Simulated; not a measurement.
Born–Oppenheimer molecular dynamics of CH$_{4}$BNSSi (9 atoms, charge 0, multiplicity 1). It starts from a relaxed structure.

These are results of UKS PBE0-D4/STO-3G, not measurements.

```json
{
  "ensemble": "NVT, Langevin thermostat",
  "time step": "1 fs",
  "steps asked": "363",
  "set temperature": "400 K",
  "friction": "0.005 /fs",
  "temperature schedule": "90 steps to 400 K, then 272 steps to 1200 K",
  "seed": "715636"
}
```

First frame:

```xyz
9
Properties=species:S:1:pos:R:3
B -1.265 0.653 0.560
Si 0.216 -0.608 0.790
S 0.928 -1.471 -1.057
C 1.170 0.008 -1.878
N 1.351 1.022 -2.486
H -1.759 0.861 -0.483
H -1.693 1.219 1.495
H -0.196 -1.748 1.579
H 1.337 0.017 1.462
```

(1) What does the run give?

(2) What happens to the structure?

(3) How do temperature and energy run in time?

Results:

(1) The run went to its last step.

```
steps done                                               : 363
time covered                                             : 363 fs
mean temperature over the second half                    : 459 K
spread of the potential energy over the second half      : 15.9 meV per atom
mean potential energy of the second half above the start : 45.5 meV per atom
```

The schedule's set-point averaged 937 K over the second half and the system 459 K, so it lags behind the ramp. A run of 0.36 ps of so small a system gives no equilibrium averages. Limits of this set-up: minimal basis.

(2) The same pairs are bonded in the first frame and the last. Pairs count as bonded within 1.25 times the sum of covalent radii (0.12 Å more for H–H). This is one draw of velocities; another would differ in detail.

(3) 
| time (fs) | T (K) | potential energy less start (eV) |
| --- | --- | --- |
| 0 | 356 | 0.000 |
| 12 | 240 | 0.165 |
| 24 | 232 | 0.213 |
| 36 | 183 | 0.294 |
| 48 | 254 | 0.244 |
| 60 | 304 | 0.173 |
| 72 | 315 | 0.168 |
| 84 | 260 | 0.194 |
| 96 | 237 | 0.288 |
| 108 | 205 | 0.306 |
| 120 | 197 | 0.301 |
| 132 | 358 | 0.260 |
| 144 | 310 | 0.256 |
| 156 | 310 | 0.216 |
| 168 | 358 | 0.239 |
| 180 | 403 | 0.293 |
| 192 | 384 | 0.236 |
| 204 | 418 | 0.192 |
| 216 | 433 | 0.216 |
| 228 | 302 | 0.399 |
| 240 | 298 | 0.453 |
| 252 | 373 | 0.502 |
| 264 | 687 | 0.391 |
| 276 | 691 | 0.512 |
| 288 | 634 | 0.457 |
| 300 | 483 | 0.548 |
| 312 | 340 | 0.482 |
| 324 | 506 | 0.358 |
| 336 | 598 | 0.199 |
| 348 | 588 | 0.322 |
| 360 | 499 | 0.463 |

Time of the run: 16 min on 1 thread of Arm Neoverse V2, with other jobs on the host, peak memory 0.13 GiB.
